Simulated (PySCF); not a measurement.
C4H6BFO, SMILES CB1CO/C1=C\F.

The structure is a stationary point at B3LYP-D3(BJ)/def2-SVP. The structure was generated by enumeration; whether it is a known compound was not checked.

Two levels are set side by side: TDDFT-PBE/def2-SVPD (PySCF) and TDDFT-LC-ωPBE/def2-SVPD (PySCF). Vertical, same geometry. The lowest singlet is HOMO→LUMO 95 % with PBE and HOMO→LUMO 99 % with the other functional; states are paired by order. Differences are taken from unrounded values.

```tsv
quantity	TDDFT-LC-ωPBE	TDDFT-PBE	TDDFT-PBE minus TDDFT-LC-ωPBE
lowest singlet excitation (eV)	4.77	3.76	-1.01
lowest triplet excitation (TDA) (eV)	2.74	2.42	-0.32
first bright state (f over 0.05) (eV)	4.77	3.76	-1.01
its oscillator strength	0.18	0.10	-0.08
```

Functionals without exact exchange tend to place singlet excitations lower, as here. Differences between two approximate levels are no errors against the true value.

Rough cost on one machine, each run with all the roots and properties that it gave: TDDFT-LC-ωPBE against TDDFT-PBE about 6 times.
